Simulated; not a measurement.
Ge₅C. Total charge 0; singlet. Geometry PBE-D4/def2-SVP, basis def2-TZVP.

```tsv
atom	x (Å)	y (Å)	z (Å)
Ge1	2.134	0.475	-1.459
Ge2	-2.667	-1.124	0.595
Ge3	-1.489	0.596	-0.758
Ge4	1.876	0.455	1.065
Ge5	-0.332	-0.778	1.102
C6	0.478	0.376	-0.545
```

| run | HOMO (eV) | LUMO (eV) |
| --- | --- | --- |
| A | -5.47 | -2.97 |
| B | -5.63 | -3.03 |
| C | -5.25 | -3.05 |
| D | -5.05 | -3.60 |
| E | -4.82 | -3.53 |

B3LYP takes the VWN-RPA correlation. Another isomer (singlet) lies 1.92 eV lower at PBE0-D4/def2-TZVP; other spin states weren't run for this one.

**Question.** The runs used B3LYP, PBE, PBE0, r2SCAN, r2SCAN0. Estimate which is which.

**Answer.** A PBE0 (25 % exact exchange); B r2SCAN0 (25 % exact exchange); C B3LYP (20 % exact exchange); D r2SCAN (0 % exact exchange); E PBE (0 % exact exchange). Exact exchange lowers occupied and raises empty levels; among semilocal functionals meta-GGAs tend to open the gap a little, and such runs are hard to tell apart. The gap grows from 1.29 eV (PBE) to 2.60 eV (r2SCAN0). The restricted singlet is unstable towards broken spin symmetry in Hartree–Fock (as tested in another run); at PBE0-D4/def2-TZVP, r2SCAN0-D4/def2-TZVP, B3LYP-D4/def2-TZVP, r2SCAN-D4/def2-TZVP and others this wasn't settled.

Wall times with 6 atoms in the input: PBE-D4/def2-TZVP single point, 2.9 s; r2SCAN-D4/def2-TZVP single point, 5.5 s; B3LYP-D4/def2-TZVP single point, 7 s; PBE0-D4/def2-TZVP single point, 7.5 s; r2SCAN0-D4/def2-TZVP single point, 10 s. They ran on 4 threads of Intel Xeon 6975P-C. This isn't a like-for-like benchmark. The hosts were shared with other jobs. The program was a development build.
